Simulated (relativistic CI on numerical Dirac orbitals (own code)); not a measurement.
Electric-dipole lines of Rf XXXI

Computed by Dirac-Coulomb-Breit CI, orbitals from a KLI potential per configuration, model QED (radiative potential, 1s self-energy scaled to tabulated hydrogen-like ionisation energies), unscaled Slater integrals (own radial code, finite nucleus).

Configuration list (outside the closed core [Kr] 4d10 4f14): 5s²5p⁶5d⁶, 5s²5p⁶5d⁵5f, 5s²5p⁵5d⁷, 5s²5p⁶5d⁵6s, 5s²5p⁶5d⁵5g, 5s²5p⁵5d⁶5f, 5s5p⁶5d⁷, 5s²5p⁶5d⁵6p, 5s²5p⁶5d⁴5f6s, 5s²5p⁵5d⁶5g, 5s5p⁶5d⁶5f, 5s²5p⁶5d⁴6s6p, 5s²5p⁶5d⁵7s, 5s5p⁶5d⁶6s, 5p⁶5d⁷6p, 5s²5p⁶5d⁴6s², 5s²5p⁶5d³5f6s², 5s²5p⁶5d³5g6s², 5s²5p⁵5d⁴5f6s², 5p⁶5d⁸, 5p⁵5d⁹, 5p⁵5d⁸5f. Double excitations out of closed p, d and f shells are left out; levels of such configurations are missing from the list, as are those of other unlisted configurations, and high levels can miss mixing partners. These lack a partner that the ground configuration has and come out too high: 5s²5p⁵5d⁶5g.

```csv
λ vac (Å),Lower,Upper,A (s⁻¹),E lower (cm⁻¹),E upper (cm⁻¹)
54.609,5s²5p⁶5d⁶ ³F4 [1],5s²5p⁶5d⁵5f ³D°3 [292],2.18e+11,0,1831201
54.628,5s²5p⁶5d⁶ ³F4 [1],5s²5p⁶5d⁵5f ³G°4 [290],6.33e+11,0,1830549
54.644,5s²5p⁶5d⁶ ³F4 [1],5s²5p⁶5d⁵5f ³G°4 [289],4.48e+11,0,1830025
54.652,5s²5p⁶5d⁶ ³F4 [1],5s²5p⁶5d⁵5f ³G°5 [288],2.26e+11,0,1829748
54.838,5s²5p⁶5d⁶ ³P2 [2],5s²5p⁶5d⁵5f ³F°3 [306],2.23e+11,18781,1842338
54.969,5s²5p⁶5d⁶ ³F4 [1],5s²5p⁶5d⁵5f ³F°4 [274],6.05e+11,0,1819202
55.147,5s²5p⁶5d⁶ ³F4 [1],5s²5p⁶5d⁵5f ³G°5 [267],5.20e+12,0,1813332
55.175,5s²5p⁶5d⁶ ³P2 [2],5s²5p⁶5d⁵5f ³D°3 [292],5.57e+12,18781,1831201
55.190,5s²5p⁶5d⁶ ³F4 [1],5s²5p⁶5d⁵5f ³G°4 [265],3.50e+11,0,1811921
55.196,5s²5p⁶5d⁶ ³P0 [3],5s²5p⁶5d⁵5f ³D°1 [337],4.03e+12,67346,1879058
55.298,5s²5p⁶5d⁶ ³P0 [3],5s²5p⁶5d⁵5f ³D°1 [335],7.67e+11,67346,1875723
55.302,5s²5p⁶5d⁶ ³F4 [1],5s²5p⁶5d⁵5f ⁵D°4 [259],4.28e+12,0,1808252
55.356,5s²5p⁶5d⁶ ³F4 [1],5s²5p⁶5d⁵5f ³F°3 [257],4.62e+11,0,1806476
55.359,5s²5p⁶5d⁶ ³P2 [2],5s²5p⁶5d⁵5f ³S°1 [284],4.92e+12,18781,1825172
55.411,5s²5p⁶5d⁶ ³P2 [2],5s²5p⁶5d⁵5f ³D°2 [281],3.06e+12,18781,1823484
55.450,5s²5p⁶5d⁶ ³F4 [1],5s²5p⁶5d⁵5f ³D°3 [252],2.57e+12,0,1803428
55.458,5s²5p⁶5d⁶ ³F4 [1],5s²5p⁶5d⁵5f ³I°5 [251],2.47e+11,0,1803169
55.505,5s²5p⁶5d⁶ ³P2 [2],5s²5p⁶5d⁵5f ³P°2 [276],1.79e+12,18781,1820409
55.519,5s²5p⁶5d⁶ ³F4 [1],5s²5p⁶5d⁵5f ³D°3 [248],2.29e+12,0,1801170
55.756,5s²5p⁶5d⁶ ³F4 [1],5s²5p⁶5d⁵5f ⁵G°5 [245],2.15e+11,0,1793514
55.919,5s²5p⁶5d⁶ ³P0 [3],5s²5p⁶5d⁵5f ³D°1 [320],9.65e+11,67346,1855633
56.283,5s²5p⁶5d⁶ ⁵D3 [4],5s²5p⁶5d⁵5f ³G°4 [386],4.31e+11,171584,1948320
56.469,5s²5p⁶5d⁶ ⁵D3 [4],5s²5p⁶5d⁵5f ³F°3 [381],1.17e+12,171584,1942467
56.568,5s²5p⁶5d⁶ ⁵D4 [5],5s²5p⁶5d⁵5f ³F°3 [381],4.32e+11,174693,1942467
57.015,5s²5p⁶5d⁶ ³G5 [7],5s²5p⁶5d⁵5f ³G°4 [386],9.31e+11,194402,1948320
60.279,5s²5p⁶5d⁶ ⁵D3 [4],5s²5p⁶5d⁵5f ³G°4 [290],2.92e+11,171584,1830549
60.298,5s²5p⁶5d⁶ ⁵D3 [4],5s²5p⁶5d⁵5f ³G°4 [289],2.39e+11,171584,1830025
60.392,5s²5p⁶5d⁶ ⁵D4 [5],5s²5p⁶5d⁵5f ³G°4 [290],3.22e+11,174693,1830549
60.411,5s²5p⁶5d⁶ ⁵D4 [5],5s²5p⁶5d⁵5f ³G°4 [289],2.41e+11,174693,1830025
60.913,5s²5p⁶5d⁶ ³G5 [7],5s²5p⁶5d⁵5f ³G°5 [297],2.13e+11,194402,1836076
60.949,5s²5p⁶5d⁶ ³H6 [8],5s²5p⁶5d⁵5f ³G°5 [297],4.32e+11,195360,1836076
61.154,5s²5p⁶5d⁶ ³H6 [8],5s²5p⁶5d⁵5f ⁵G°5 [291],2.49e+11,195360,1830578
61.185,5s²5p⁶5d⁶ ³H6 [8],5s²5p⁶5d⁵5f ³G°5 [288],2.41e+11,195360,1829748
61.931,5s²5p⁶5d⁶ ¹G4 [13],5s²5p⁶5d⁵5f ³F°3 [326],4.05e+11,250070,1864762
63.696,5s²5p⁶5d⁶ ¹I6 [21],5s²5p⁶5d⁵5f ³H°5 [397],3.29e+11,394530,1964487
64.108,5s²5p⁶5d⁶ ¹I6 [21],5s²5p⁶5d⁵5f ³G°5 [390],7.58e+11,394530,1954402
65.664,5s²5p⁶5d⁶ ¹I6 [21],5s²5p⁶5d⁵5f ³I°6 [373],2.87e+11,394530,1917426
66.122,5s²5p⁶5d⁶ ⁵D3 [4],5s²5p⁶5d⁵5f ³F°4 [163],2.03e+11,171584,1683931
66.554,5s²5p⁶5d⁶ ³G5 [7],5s²5p⁶5d⁵5f ³I°6 [172],1.32e+11,194402,1696934
66.558,5s²5p⁶5d⁶ ³G5 [7],5s²5p⁶5d⁵5f ³H°5 [171],1.48e+11,194402,1696848
66.749,5s²5p⁶5d⁶ ¹I6 [21],5s²5p⁶5d⁵5f ³K°7 [354],2.25e+11,394530,1892680
67.371,5s²5p⁶5d⁶ ³H6 [8],5s²5p⁶5d⁵5f ³L°7 [162],2.10e+11,195360,1679673
67.633,5s²5p⁶5d⁶ ³F4 [1],5s²5p⁶5d⁵5f ³G°5 [56],1.87e+11,0,1478571
68.327,5s²5p⁶5d⁶ ³P2 [2],5s²5p⁶5d⁵5f ³G°3 [57],1.52e+11,18781,1482341
69.070,5s²5p⁶5d⁶ ³F4 [1],5s²5p⁶5d⁵5f ³F°4 [54],1.34e+11,0,1447806
```

Terms are leading LS components. Brackets give the number of a level in order of energy, since labels repeat. The list gives strong lines, with weight on those to low levels, without lines whose two gauges differ by over a factor of 2.5, among the lowest 400 of 10701 levels, so that lines to higher ones, which can be the strongest, are missing. Levels whose partners in the same complex of configurations lie outside the list can be far off, and so can their lines. Rates are taken at the computed energies, electric ones in the length gauge.

At this charge energies of transitions that change n are usually good to better than 1 %, and those within a shell (Δn = 0) to a few per cent. Terms inside the open d or f shell come out 10 to 20 % too wide with unscaled integrals.

LS names give the leading component of a level, which can be under half, so a name can repeat, a term be missing and a line seem to break the LS rules.

The calculation behind this took 19 s of wall time on one thread of Arm Neoverse V2. The host was shared with other jobs.
